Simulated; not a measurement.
Computed with an electronic-structure code on PBE0-D4/def2-TZVP structures; ΔE is electronic, products minus reactants. CBS: MP2 limit from def2 TZ/QZ plus the TZ coupled-cluster correction, frozen cores. DFT in def2-TZVPP. B3LYP here is the variant with VWN-RPA as its local correlation; programs differ in this. One conformer a species, not always the lowest.

`CN[SiH](Cl)Cl` → `NC[SiH](Cl)Cl`  (isomerisation)

```json
{"level": "PBE-D4", "ΔE (kJ/mol)": "61.2", "difference from CCSD(T)/CBS": "-10.7"}
{"level": "r2SCAN-D4", "ΔE (kJ/mol)": "69.3", "difference from CCSD(T)/CBS": "-2.6"}
{"level": "PBE0-D4", "ΔE (kJ/mol)": "66.1", "difference from CCSD(T)/CBS": "-5.8"}
{"level": "B3LYP-D4", "ΔE (kJ/mol)": "71.4", "difference from CCSD(T)/CBS": "-0.5"}
{"level": "ωB97X-V", "ΔE (kJ/mol)": "70.7", "difference from CCSD(T)/CBS": "-1.2"}
{"level": "ωB97M-V", "ΔE (kJ/mol)": "70.3", "difference from CCSD(T)/CBS": "-1.6"}
{"level": "B2PLYP", "ΔE (kJ/mol)": "74.2", "difference from CCSD(T)/CBS": "2.3"}
{"level": "PBE", "ΔE (kJ/mol)": "62.1", "difference from CCSD(T)/CBS": "-9.8"}
{"level": "r2SCAN", "ΔE (kJ/mol)": "69.5", "difference from CCSD(T)/CBS": "-2.4"}
{"level": "PBE0", "ΔE (kJ/mol)": "66.9", "difference from CCSD(T)/CBS": "-5.0"}
{"level": "B3LYP", "ΔE (kJ/mol)": "72.9", "difference from CCSD(T)/CBS": "1.0"}
{"level": "HF/def2-TZVPP", "ΔE (kJ/mol)": "84.5", "difference from CCSD(T)/CBS": "12.6"}
{"level": "MP2/def2-TZVPP", "ΔE (kJ/mol)": "74.5", "difference from CCSD(T)/CBS": "2.6"}
{"level": "SCS-MP2/def2-TZVPP", "ΔE (kJ/mol)": "75.9", "difference from CCSD(T)/CBS": "4.0"}
{"level": "CCSD/def2-TZVPP", "ΔE (kJ/mol)": "73.9", "difference from CCSD(T)/CBS": "2.0"}
{"level": "CCSD(T)/def2-TZVPP", "ΔE (kJ/mol)": "72.0", "difference from CCSD(T)/CBS": "0.1"}
{"level": "HF/def2-QZVPP", "ΔE (kJ/mol)": "85.5", "difference from CCSD(T)/CBS": "13.6"}
{"level": "MP2/def2-QZVPP", "ΔE (kJ/mol)": "74.8", "difference from CCSD(T)/CBS": "2.9"}
{"level": "SCS-MP2/def2-QZVPP", "ΔE (kJ/mol)": "76.3", "difference from CCSD(T)/CBS": "4.4"}
{"level": "HF/CBS(def2)", "ΔE (kJ/mol)": "85.7", "difference from CCSD(T)/CBS": "13.8"}
{"level": "MP2/CBS(def2)", "ΔE (kJ/mol)": "74.4", "difference from CCSD(T)/CBS": "2.5"}
{"level": "CCSD/CBS(def2)", "ΔE (kJ/mol)": "73.9", "difference from CCSD(T)/CBS": "2.0"}
{"level": "CCSD(T)/CBS", "ΔE (kJ/mol)": "71.9", "difference from CCSD(T)/CBS": "0"}
```

Largest T1 diagnostic among the species: 0.009.

From PBE to PBE0 (25 % exact exchange), in def2-TZVPP and without D4, ΔE moves by +4.8 kJ/mol. In def2-TZVPP, CCSD(T) changes the Hartree–Fock value by −12.6 kJ/mol (the triples alone add −2.0 kJ/mol) and MP2 changes it by −10.0 kJ/mol.

CCSD(T)/CBS has its own doubt, a few kJ/mol and more with outer-core shells, so smaller differences from it don't rank the levels.

Wall-clock times of runs on species here (10 atoms): PBE-D4/def2-TZVPP single point (2 runs), 2.2 to 3 s each; r2SCAN-D4/def2-TZVPP single point (2 runs), 3.4 to 6.5 s each; B3LYP-D4/def2-TZVPP single point (2 runs), 4.6 to 6.5 s each; wB97M-V/def2-TZVPP single point (2 runs), 9.5 to 15 s each; PBE0-D4/def2-TZVP relaxation (2 runs), 29 s each; CCSD(T)/def2-TZVPP single point (2 runs), 1.7 to 3.2 min each. They ran on 4 threads of Arm Neoverse V1 or Intel Xeon Platinum 8488C. The hosts were shared, so the times are rough. The program was a development build.
